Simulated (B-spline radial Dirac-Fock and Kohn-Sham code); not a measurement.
Calculated with an atomic code on a B-spline grid, using the Dirac equation of a negative muon with reduced mass in the field of a spherical finite nucleus, with the Uehling potential to all orders; nuclear polarisation, deformation, hyperfine structure, self-energy, higher-order vacuum polarisation, relativistic recoil and electron screening are left out. The nuclear charge is a Gaussian distribution.

Problem. A muonic atom of atomic mass 266.12 u emits these computed lines: 2p3/2 → 1s1/2 7537 keV, 3d5/2 → 2p3/2 3619 keV, 4f7/2 → 3d5/2 1482 keV, 5g9/2 → 4f7/2 684.9 keV. Which element is it, and what rms charge radius was used?

Solution. Lawrencium (Z = 103, nuclide ²⁶⁶Lr); the high transitions hardly feel the nucleus and fix Z. The 2p → 1s line lies 20670 keV below the value for a point nucleus without QED, which for this nuclear model gives a radius near 5.95 fm (5.9465 fm was used).
